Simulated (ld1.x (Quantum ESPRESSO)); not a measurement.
**Np (Z = 93): ultrasoft pseudisation with PBE, scalar-relativistic reference atom.**

ld1.x (Quantum ESPRESSO) 7.5 input, shortened:

```
&input
   title='Np', zed=93., rel=1, dft='PBE', iswitch=3,
   config='[Rn] 5f4 6d1 7s2 7p0'
 /
 &inputp
   pseudotype=3, tm=.true., lloc=-1, rcloc=1.50,
   nlcc=.true.,
   which_augfun='PSQ', rmatch_augfun=1.15
 /
8
6S  1  0   2.00   0.00  2.15  2.35  0.0
7S  2  0   2.00   0.00  2.15  2.35  0.0
6P  2  1   6.00   0.00  2.60  3.10  0.0
7P  3  1   0.00   0.00  2.60  3.10  0.0
6D  3  2   1.00   0.00  2.95  3.55  0.0
6D  3  2   0.00   0.25  2.95  3.55  0.0
5F  4  3   4.00   0.00  1.45  1.55  0.0
5F  4  3   0.00   0.10  1.45  1.55  0.0
 &test
   configts(1)='5f4 6s2 6p6 6d1 7s2 7p0'
 /
```

All-electron outer shells of the reference configuration (PBE, scalar-relativistic, ld1.x):

```tsv
shell	level (eV)	outermost node (bohr)	outermost maximum (bohr)
5p	-217.36	0.40	0.69
5d	-104.66	0.42	0.78
6s	-49.96	0.76	1.32
6p	-23.99	0.87	1.58
7s	-4.30	1.71	3.42
5f	-4.27	0.43	1.02
6d	-2.26	1.05	2.35
7p	-1.14	2.17	4.92
```

What the tests gave:

- Ghost test: ghost state, extra bound levels that the all-electron valence spectrum of the same l lacks: d at -21.4 eV (s, p not tested); a true bound ghost makes a file unfit for plane-wave use (spherical-Bessel basis up to 400 Ry, 20 bohr box)
- Configuration tests: test run stopped at test 5 of 7 (negative rho)
- Lowest eigenvalue of the overlap operator: -0.44 (p channel); it is negative, so in a basis up to 400 Ry S is not positive definite and the file is unfit for use
- Density cutoff estimated by the generator: 422 Ry

Note: ghost state, extra bound levels that the all-electron valence spectrum of the same l lacks: d at -21.4 eV (s, p not tested). A true bound ghost makes a file unfit for plane-wave use. Its overlap operator is not positive definite in a basis up to 400 Ry (lowest eigenvalue s -0.06, p -0.44), so the file is unfit for use: the generalised eigenproblem breaks down once the basis is large enough, and its test numbers describe a broken file.

Generation and tests took about 2.1 s on one core of a shared server CPU.
